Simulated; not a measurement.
A set of 12 reactions (atomization), with CCSD(T)/CBS values in kJ/mol:

| reaction | ΔE |
| --- | --- |
| `[F][AlH][SbH2]` → Al• + F• + 3 H• + Sb• | 1624.9 |
| `[SeH][SiH2]Br` → Br• + 3 H• + Se• + Si• | 1654.7 |
| `BCl` → B• + Cl• + 2 H• | 1246.2 |
| `[F][SnH]([F])[I]` → 2 F• + H• + I• + Sn• | 1427.2 |
| `O[SiH]1CC=C1F` → 3 C• + F• + 5 H• + O• + Si• | 4522.7 |
| `COC(=N)[SiH2]F` → 2 C• + F• + 6 H• + N• + O• + Si• | 4634.8 |
| `OCBBCl` → 2 B• + C• + Cl• + 5 H• + O• | 3609.5 |
| `[CH3][Ge]([OH])([OH])[SiH3]` → C• + Ge• + 8 H• + 2 O• + Si• | 4480.4 |
| `COC(N)[SiH3]` → 2 C• + 9 H• + N• + O• + Si• | 4918.1 |
| `C[SiH](C)CCl` → 3 C• + Cl• + 9 H• + Si• | 5082.5 |
| `C=C1C=C1Cl` → 4 C• + Cl• + 3 H• | 3367.5 |
| `S[PH][GaH2]` → Ga• + 4 H• + P• + S• | 1733.6 |

Gas-phase electronic energies from the program, PBE0-D4/def2-TZVP geometries. CBS: MP2 limit from def2 TZ/QZ plus the TZ coupled-cluster correction, frozen cores. Small cases extrapolate CCSD(T) itself. DFT in def2-TZVPP. B3LYP here is the variant with VWN-RPA as its local correlation; programs differ in this. No spin–orbit coupling; open shells (•) take unrestricted orbitals. Spin–orbit coupling would lower the free atoms: a little for Al, B, C, Cl, F, O, S, Si; clearly for Br, Ga, Ge, Se; strongly for I, Sn. def2 core potentials past Kr. Bonds to Br, Ga, Ge, I, Sb, Se, Sn are less sure, by a few kJ/mol each and by 10 to 20 or more in all where they break to atoms, as the def2 sets lack core-valence functions. Scalar relativity is left out up to krypton. One conformer a species, not always the lowest. Close contacts that the SMILES don't draw, and that count in the energies: B···O 1.69 Å in `OCBBCl`; Ga···S 2.53 Å in `S[PH][GaH2]`.

(1) Give the mean, mean absolute and largest difference (level minus CCSD(T)/CBS, kJ/mol) for: PBE-D4, r2SCAN-D4, PBE0-D4, B3LYP-D4, ωB97X-V, ωB97M-V, B2PLYP, r2SCAN, SCS-MP2/def2-TZVPP, CCSD/def2-TZVPP, CCSD(T)/def2-TZVPP, HF/def2-QZVPP, SCS-MP2/def2-QZVPP, HF/CBS(def2). (Estimate.)

The largest T1 diagnostic in the set is 0.018, for Al• (customary mark 0.045).

CCSD(T)/CBS is a level of theory with its own doubt, and the functionals carry their triple-zeta basis error, so these figures describe this set and don't rank the functionals.

Results:

(1) The program gave:
| level | mean | mean absolute | largest |
| --- | --- | --- | --- |
| PBE-D4 | 55.9 | 63.5 | 192.8 |
| r2SCAN-D4 | 7.0 | 22.5 | 57.8 |
| PBE0-D4 | -4.7 | 36.9 | 97.4 |
| B3LYP-D4 | -11.9 | 21.7 | -63.7 |
| ωB97X-V | 9.3 | 15.8 | 26.6 |
| ωB97M-V | 2.4 | 24.9 | -52.5 |
| B2PLYP | -44.7 | 44.9 | -82.3 |
| r2SCAN | 2.4 | 21.9 | 53.7 |
| SCS-MP2/def2-TZVPP | -55.5 | 55.5 | -86.0 |
| CCSD/def2-TZVPP | -141.3 | 141.3 | -217.8 |
| CCSD(T)/def2-TZVPP | -89.7 | 89.7 | -136.6 |
| HF/def2-QZVPP | -894.5 | 894.5 | -1413.9 |
| SCS-MP2/def2-QZVPP | 3.9 | 15.9 | 31.9 |
| HF/CBS(def2) | -893.7 | 893.7 | -1412.7 |

Wall-clock times of runs on species here (4 to 14 atoms): PBE-D4/def2-TZVPP single point (12 runs), 0.6 to 7 s each on 2 to 4 threads, plus one NVIDIA H100 GPU for one of the runs; r2SCAN-D4/def2-TZVPP single point (12 runs), 1.1 to 6.5 s each on 2 to 4 threads, plus one NVIDIA H100 GPU for one of the runs; CCSD(T)/def2-QZVPP single point (2 runs), 6.5 s each on 2 threads, plus one NVIDIA H100 GPU for one of the runs; wB97M-V/def2-TZVPP single point (12 runs), 1.9 to 17 s each on 2 to 4 threads, plus one NVIDIA H100 GPU for one of the runs; PBE0-D4/def2-TZVP relaxation (12 runs), 3.1 to 54 s each on 2 to 4 threads, plus one NVIDIA H100 GPU for one of the runs; PBE0-D4/def2-TZVP vibrational analysis (6 runs), 3.1 s to 2.4 min each on 2 threads. They ran on various AMD EPYC, Arm Neoverse and Intel Xeon processors (where recorded). Some hosts and some GPUs were shared, and the program was a development build.
